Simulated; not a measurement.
`O=CB[SiH3]` + `[OH][Cd][OH]` → `[OH][Cd][O][SiH3]` + `BC=O`  (cleavage of the Si–B bond)

Computed with an electronic-structure code on PBE0-D4/def2-TZVP structures; ΔE is electronic, products minus reactants. CCSD(T)/CBS is the MP2 limit (def2-TZVPP, def2-QZVPP) plus CCSD(T) − MP2 in def2-TZVPP, frozen cores. DFT in def2-TZVPP. B3LYP here is the variant with VWN-RPA as its local correlation; programs differ in this. Elements past krypton have def2 core potentials. For Cd outer-core shells are correlated without core-valence functions, which leaves a few kJ/mol of doubt a bond. One conformer a species, not always the lowest.

`O=CB[SiH3]`:

```xyz
9

O     1.168   -1.654   -0.748
C     1.528   -0.799    0.048
B     0.148   -0.467    0.627
Si   -1.065    0.867   -0.261
H     2.587   -0.511    0.159
H    -0.218   -1.136    1.548
H    -1.240    2.002    0.692
H    -0.500    1.405   -1.527
H    -2.408    0.292   -0.537
```

`[OH][Cd][OH]`:

Cartesian coordinates in Å:
```
O -1.928 -0.404 -0.119
Cd -0.039 0.109 -0.135
O 1.811 0.730 -0.287
H -2.049 -1.352 -0.027
H 2.205 0.918 0.568
```

`[OH][Cd][O][SiH3]`:

Cartesian coordinates in Å:
```
O -2.359 2.401 0.802
Cd -1.242 0.825 0.513
O -0.294 -0.854 0.213
Si 1.100 -1.265 -0.513
H -1.883 3.112 1.238
H 1.096 -0.924 -1.968
H 2.273 -0.564 0.091
H 1.310 -2.731 -0.376
```

`BC=O`:

Z-matrix (Å, degrees):
```
B
C 1 1.538
H 1 1.192 2 118.5
H 1 1.192 2 118.5 3 171.4
O 2 1.221 1 96.8 3 -85.7
H 2 1.104 1 141.2 3 94.3
```

```tsv
level	ΔE (eV)
B3LYP-D4	-1.19
BHLYP-D4	-1.36
ωB97M-V	-1.24
B2PLYP	-1.26
PBE	-0.91
CCSD/def2-SVP	-1.27
CCSD(T)/def2-SVP	-1.23
MP2/def2-QZVPP	-1.30
```

(1) What does CCSD(T)/CBS give? (An estimate is asked.)

Largest T1 diagnostic among the species: 0.021, so the coupled-cluster value is less sure than usual.

## Answers

(1) Computed: -1.20 eV. The listed levels differ from it by 0.01, -0.16, -0.04, -0.06, 0.29, -0.07, -0.03, -0.10 eV.

At CCSD(T), def2-SVP lies −0.03 eV from the extrapolated value and def2-TZVPP −0.04 eV. In def2-TZVPP, CCSD(T) changes the Hartree–Fock value by +0.32 eV (the triples alone add +0.05 eV) and MP2 changes it by +0.24 eV. From BLYP to BHLYP (50 % exact exchange), in def2-TZVPP and without D4, ΔE moves by −0.27 eV.

CCSD(T)/CBS has its own doubt, a few kJ/mol and more with outer-core shells, so smaller differences from it don't rank the levels.

Wall-clock times of runs on species here (5 to 9 atoms): PBE0-D4/def2-TZVPP single point (4 runs), 0.5 to 3 s each; CCSD(T)/def2-SVP single point (4 runs), 0.65 to 8 s each; B97M-V/def2-TZVPP single point (4 runs), 1.4 to 11 s each; wB97M-V/def2-TZVPP single point (4 runs), 1.6 to 13 s each; PBE0-D4/def2-TZVP relaxation (4 runs), 12 to 83 s each; PBE0-D4/def2-TZVP vibrational analysis (4 runs), 11 s to 2.1 min each. They ran on 2 to 4 threads of AMD EPYC 9R45 or Arm Neoverse V1. The hosts were shared, and the program was a development build.
